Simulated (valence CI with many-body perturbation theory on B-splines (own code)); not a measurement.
# Ds103+: electric-dipole lines

Computed by configuration interaction combined with many-body perturbation theory (CI+MBPT): five valence electrons over a frozen Dirac-Fock core [He], a basis of 9 s, 9 p, 8 d, 6 f, 3 g, 1 h functions for each j, with the one-electron correlation potential Σ1, the two-electron term Σ2, the three-electron term Σ3, Breit, model QED; selected CI, second order for the rest (own B-spline code, finite nucleus).

The last digits are not significant, and no measured levels were compared; by estimate large intervals hold to a few tenths of a per cent, small ones and those within an open d or f shell to about a per cent. Among the levels kept, up to 1700 cm⁻¹ of a level comes from second order outside the variational space, and about a tenth of that is noise between levels of different J, which matters for small intervals.

Lines 51 to 100 of 300 in falling wavelength, among levels below 32862 eV, chosen from the strongest by gf and those to the six lowest levels. Wavelengths and rates use the calculated energies. Electric multipoles are in the length gauge, E1 and E2 with the static RPA response of the core. Weak lines are less certain than strong ones. Lines between different terms over intervals too small for the method are left out, as are lines whose strength nearly cancels. The highest levels of a list are the least certain.

Levels are named by their leading jj configuration (3d3/2^4 stands for four electrons in 3d with j = 3/2), which in mixed levels can hold well under half, so a name can repeat and another be missing. Letters in brackets count levels of one name in rising energy.

```csv
λ vac (nm),Upper,Lower,A (s⁻¹),S (a.u.)
0.3961,(2s^2 2p1/2 2p3/2 3p3/2) J=3/2 [a],(2s^2 2p1/2 2p3/2 3s) J=3/2 [b],7.00e+13,8.59e-03
0.3959,(2s 2p1/2^2 2p3/2 3d3/2) J=3/2 [a],(2s 2p1/2^2 2p3/2 3p1/2) J=5/2,1.74e+13,2.13e-03
0.3955,(2s^2 2p1/2 2p3/2 3d3/2) J=5/2 [a],(2s^2 2p1/2 2p3/2 3p1/2) J=3/2 [a],6.15e+13,1.13e-02
0.3954,(2s 2p1/2^2 2p3/2 3p3/2) J=5/2 [b],(2s^2 2p1/2^2 4p3/2) J=3/2,5.49e+12,1.00e-03
0.3953,(2s^2 2p1/2 2p3/2 3p3/2) J=1/2 [a],(2s^2 2p1/2 2p3/2 3s) J=1/2,7.05e+13,4.30e-03
0.3950,(2s^2 2p1/2 2p3/2 3p3/2) J=3/2 [a],(2s^2 2p1/2 2p3/2 3s) J=1/2,2.28e+13,2.78e-03
0.3949,(2s^2 2p1/2 2p3/2 3p3/2) J=5/2 [a],(2s^2 2p1/2 2p3/2 3s) J=5/2,5.17e+12,9.42e-04
0.3949,(2s^2 2p1/2 2p3/2 3d3/2) J=3/2 [a],(2s^2 2p1/2 2p3/2 3p1/2) J=3/2 [a],2.91e+13,3.53e-03
0.3949,(2s 2p1/2^2 2p3/2 3d3/2) J=1/2 [a],(2s 2p1/2^2 2p3/2 3p1/2) J=3/2 [a],8.59e+13,5.22e-03
0.3946,(2s 2p1/2^2 2p3/2 3d3/2) J=1/2 [b],(2s 2p1/2^2 2p3/2 3p1/2) J=3/2 [b],9.43e+12,5.72e-04
0.3946,(2s^2 2p1/2 2p3/2 3d3/2) J=3/2 [a],(2s^2 2p1/2 2p3/2 3p1/2) J=1/2,4.73e+13,5.73e-03
0.3945,(2s 2p1/2^2 2p3/2 3d3/2) J=1/2 [b],(2s 2p1/2^2 2p3/2 3p1/2) J=1/2,7.54e+13,4.57e-03
0.3945,(2s^2 2p1/2 2p3/2 3d3/2) J=7/2,(2s^2 2p1/2 2p3/2 3p1/2) J=5/2,8.50e+13,2.06e-02
0.3942,(2s^2 2p1/2 2p3/2 3p3/2) J=7/2,(2s^2 2p1/2 2p3/2 3s) J=5/2,1.17e+14,2.83e-02
0.3941,(2s^2 2p1/2 2p3/2 3p3/2) J=3/2 [a],(2s^2 2p1/2 2p3/2 3s) J=5/2,1.54e+13,1.86e-03
0.3939,(2s 2p1/2^2 2p3/2 3p3/2) J=5/2 [a],(2s 2p1/2^2 2p3/2 3s) J=3/2 [a],4.63e+13,8.38e-03
0.3937,(2s 2p1/2^2 2p3/2 3p3/2) J=7/2,(2s 2p1/2^2 2p3/2 3s) J=5/2,1.17e+14,2.82e-02
0.3936,(2s^2 2p1/2 2p3/2 3p3/2) J=5/2 [a],(2s^2 2p1/2 2p3/2 3s) J=3/2 [a],1.13e+14,2.05e-02
0.3935,(2s 2p1/2^2 2p3/2 3p3/2) J=3/2 [b],(2s 2p1/2^2 2p3/2 3s) J=3/2 [b],3.99e+13,4.80e-03
0.3931,(2s^2 2p1/2 2p3/2 3p3/2) J=1/2 [a],(2s^2 2p1/2 2p3/2 3s) J=3/2 [a],1.69e+13,1.01e-03
0.3928,(2s^2 2p1/2 2p3/2 3p3/2) J=3/2 [a],(2s^2 2p1/2 2p3/2 3s) J=3/2 [a],7.77e+12,9.30e-04
0.3926,(2s^2 2p1/2 2p3/2 3d3/2) J=1/2 [a],(2s^2 2p1/2 2p3/2 3p1/2) J=1/2,7.65e+13,4.57e-03
0.3923,(2s 2p1/2^2 2p3/2 3p3/2) J=1/2 [a],(2s 2p1/2^2 2p3/2 3s) J=3/2 [a],9.15e+13,5.45e-03
0.3920,(2s^2 2p1/2 2p3/2 3d3/2) J=5/2 [b],(2s^2 2p1/2 2p3/2 3p1/2) J=5/2,2.31e+13,4.12e-03
0.3916,(2s^2 2p1/2^2 3p3/2) J=3/2,(2s^2 2p1/2^2 3s) J=1/2,1.20e+14,1.43e-02
0.3914,(2s^2 2p1/2 2p3/2 3d3/2) J=5/2 [b],(2s^2 2p1/2 2p3/2 3p1/2) J=3/2 [a],8.80e+12,1.56e-03
0.3913,(2s^2 2p1/2 2p3/2 3d3/2) J=3/2 [b],(2s^2 2p1/2 2p3/2 3p1/2) J=5/2,1.79e+13,2.12e-03
0.3908,(2s 2p1/2^2 2p3/2 3p3/2) J=3/2 [a],(2s 2p1/2^2 2p3/2 3s) J=5/2,2.39e+13,2.81e-03
0.3907,(2s^2 2p1/2 2p3/2 3d3/2) J=3/2 [b],(2s^2 2p1/2 2p3/2 3p1/2) J=3/2 [a],1.90e+13,2.24e-03
0.3903,(2s 2p1/2^2 2p3/2 3p3/2) J=3/2 [b],(2s 2p1/2^2 2p3/2 3s) J=1/2,5.12e+13,6.01e-03
0.3903,(2s^2 2p1/2 2p3/2 3d5/2) J=3/2 [a],(2s 2p1/2^2 2p3/2 3s) J=3/2 [b],1.09e+13,1.28e-03
0.3899,(2s^2 2p1/2 2p3/2 3p3/2) J=3/2 [b],(2s^2 2p1/2 2p3/2 3s) J=3/2 [b],2.22e+13,2.60e-03
0.3894,(2s^2 2p1/2 2p3/2 3p3/2) J=5/2 [b],(2s^2 2p1/2 2p3/2 3s) J=3/2 [b],5.97e+13,1.04e-02
0.3890,(2s 2p1/2^2 2p3/2 3p3/2) J=1/2 [b],(2s 2p1/2^2 2p3/2 3s) J=1/2,9.24e+13,5.37e-03
0.3888,(2s^2 2p1/2 2p3/2 3p3/2) J=3/2 [b],(2s^2 2p1/2 2p3/2 3s) J=1/2,4.47e+13,5.19e-03
0.3883,(2s^2 2p1/2 2p3/2 3d3/2) J=1/2 [b],(2s^2 2p1/2 2p3/2 3p1/2) J=3/2 [a],3.08e+13,1.78e-03
0.3880,(2s^2 2p1/2 2p3/2 3p3/2) J=3/2 [b],(2s^2 2p1/2 2p3/2 3s) J=5/2,8.92e+12,1.03e-03
0.3875,(2s^2 2p1/2 2p3/2 3p3/2) J=5/2 [b],(2s^2 2p1/2 2p3/2 3s) J=5/2,6.06e+13,1.04e-02
0.3871,(2s^2 2p1/2 2p3/2 3d5/2) J=3/2 [a],(2s 2p1/2^2 2p3/2 3s) J=1/2,1.51e+13,1.73e-03
0.3871,(2s 2p1/2^2 2p3/2 3p3/2) J=5/2 [a],(2s 2p1/2^2 2p3/2 3s) J=5/2,6.58e+13,1.13e-02
0.3867,(2s^2 2p1/2 2p3/2 3p3/2) J=3/2 [b],(2s^2 2p1/2 2p3/2 3s) J=3/2 [a],4.85e+13,5.54e-03
0.3836,(2s^2 2p1/2 2p3/2 3p3/2) J=1/2 [b],(2s^2 2p1/2 2p3/2 3s) J=3/2 [b],9.25e+13,5.15e-03
0.3826,(2s^2 2p1/2 2p3/2 3p3/2) J=1/2 [b],(2s^2 2p1/2 2p3/2 3s) J=1/2,3.62e+13,2.00e-03
0.3791,(2s 2p1/2^2 2p3/2 3p3/2) J=5/2 [b],(2s 2p1/2^2 2p3/2 3s) J=3/2 [a],1.23e+13,1.98e-03
0.3746,(2s 2p1/2^2 2p3/2 3p3/2) J=1/2 [b],(2s 2p1/2^2 2p3/2 3s) J=3/2 [a],1.99e+13,1.03e-03
0.3006,(2s^2 2p1/2^2 5s) J=1/2,(2s^2 2p1/2^2 4p1/2) J=1/2,3.98e+13,1.07e-03
0.2929,(2s^2 2p1/2^2 5p1/2) J=1/2,(2s^2 2p1/2^2 4s) J=1/2,1.27e+14,3.16e-03
0.1963,(2s^2 2p1/2^2 4p1/2) J=1/2,(2s^2 2p1/2^2 3d3/2) J=3/2,1.96e+14,1.46e-03
0.1941,(2s^2 2p1/2^2 4s) J=1/2,(2s^2 2p1/2^2 3p3/2) J=3/2,5.13e+14,3.70e-03
0.1787,(2s^2 2p1/2^2 4p3/2) J=3/2,(2s^2 2p1/2^2 3d5/2) J=5/2,6.62e+13,7.45e-04
```

The run behind this needed 3.2 min (wall time) on one thread of Intel Xeon Platinum 8375C (Ice Lake). The host was shared with other jobs, which can slow a run.
